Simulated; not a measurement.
Species: U44+. Configuration: [Kr] 4d10 4f2.

Calculated with a radial shooting solver on a logarithmic mesh with Libxc functionals: non-relativistic Kohn-Sham, TPSS, spin-polarised, spherical densities, point nucleus; open shells are filled with parallel spins first (spin-orbit coupling, left out, can overturn this in heavy ions); meta-GGA in the generalised Kohn-Sham scheme; relativity is left out, which matters for an element this heavy.

Energy parts (eV):
| part | energy |
|---|---|
| total | -665626.98 |
| kinetic | 665547.93 |
| electron-nucleus | -1481119.35 |
| Hartree | 159625.00 |
| exchange-correlation | -9680.56 |

Orbitals (lengths in bohr, moments of r in powers of bohr; <r^-3> diverges for s and p1/2):
orbital,occ.,eigenvalue (eV),<r^-3>,<r>
1s down,1,-102414.6,-,0.01643
1s up,1,-102414.6,-,0.01643
2s up,1,-19336.85,-,0.06878
2s down,1,-19336.70,-,0.06878
2p up,3,-18764.21,28110,0.05802
2p down,3,-18764.12,28120,0.05802
3s up,1,-6265.353,-,0.1698
3s down,1,-6260.957,-,0.1698
3p up,3,-5992.175,6478,0.1610
3p down,3,-5988.177,6487,0.1609
3d up,5,-5486.528,1173,0.1396
3d down,5,-5483.600,1174,0.1395
4s up,1,-2770.171,-,0.3411
4s down,1,-2766.137,-,0.3413
4p up,3,-2643.606,1988,0.3375
4p down,3,-2639.393,1982,0.3377
4d up,5,-2414.298,344.8,0.3262
4d down,5,-2409.579,343.5,0.3266
4f up,2,-2120.434,95.55,0.2980
4f down,0,-2114.418,95.37,0.2984

The highest occupied level is 4f up at -2120.4 eV. Spin moment in Bohr magnetons: 2. For comparison, the ionisation energy in NIST's Atomic Spectra Database is 2140 eV (theoretical). In exact Kohn-Sham theory the highest level is minus the ionisation energy; the functional's error, spin-orbit coupling or QED terms that a run lacks, the filling of open shells and the uncertainty of a tabulated value can all part the two.

Time and hardware: the calculation behind this took 0.15 s of wall time on one thread (processor not recorded).
